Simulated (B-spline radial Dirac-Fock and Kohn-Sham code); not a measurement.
# The free mendelevium atom: differential elastic cross section for positrons at 8.08 keV

Method: relativistic (Dirac) partial waves in the static field of the Dirac-Fock atom, without polarisation or absorption potentials. Computed with a radial atomic solver.

Input file task.json (cfg lists n, l and occupation; rrms is the nuclear radius in fm):

```json
{"items": [{
  "Z": 101,
  "q": 0,
  "cfg": [[1, 0, 2], [2, 0, 2], [2, 1, 6], [3, 0, 2], [3, 1, 6], [3, 2, 10], [4, 0, 2], [4, 1, 6], [4, 2, 10], [4, 3, 14], [5, 0, 2], [5, 1, 6], [5, 2, 10], [5, 3, 13], [6, 0, 2], [6, 1, 6], [7, 0, 2]],
  "A": 258,
  "rrms": 5.8921,
  "do": "elastic",
  "energies": [[8080.0, 1]],
  "theta": [5, 10, 15, 20, 25, 30, 35, 40, 45, 50, 55, 60, 65, 70, 75, 80, 85, 90, 95, 100, 105, 110, 115, 120, 125, 130, 135, 140, 145, 150, 155, 160, 165, 170, 175]
}]}
```

Run with: `python xray2_run.py task.json out`

| θ (°) | dσ/dΩ (a₀²/sr) |
| --- | --- |
| 5 | 32.1 |
| 10 | 4.56 |
| 15 | 1.42 |
| 20 | 0.624 |
| 25 | 0.322 |
| 30 | 0.184 |
| 35 | 0.114 |
| 40 | 0.0758 |
| 45 | 0.0528 |
| 50 | 0.0384 |
| 55 | 0.0288 |
| 60 | 0.0223 |
| 65 | 0.0177 |
| 70 | 0.0143 |
| 75 | 0.0118 |
| 80 | 0.00988 |
| 85 | 0.00839 |
| 90 | 0.00721 |
| 95 | 0.00627 |
| 100 | 0.00551 |
| 105 | 0.00490 |
| 110 | 0.00439 |
| 115 | 0.00397 |
| 120 | 0.00363 |
| 125 | 0.00334 |
| 130 | 0.00310 |
| 135 | 0.00290 |
| 140 | 0.00273 |
| 145 | 0.00260 |
| 150 | 0.00248 |
| 155 | 0.00239 |
| 160 | 0.00232 |
| 165 | 0.00227 |
| 170 | 0.00223 |
| 175 | 0.00221 |

The total elastic cross section is 4.14 a₀², the first transport cross section 0.136 a₀² and the second, weighted with (3/2) sin²θ, 0.281 a₀². The mean deflection is ⟨1 − cos θ⟩ = 0.0328, and 0.60 % of the collisions scatter beyond 90°.

Phase shifts modulo π (rad) for κ = −1 to −5: 0.962, -1.021, -0.187, 0.424, 0.882.
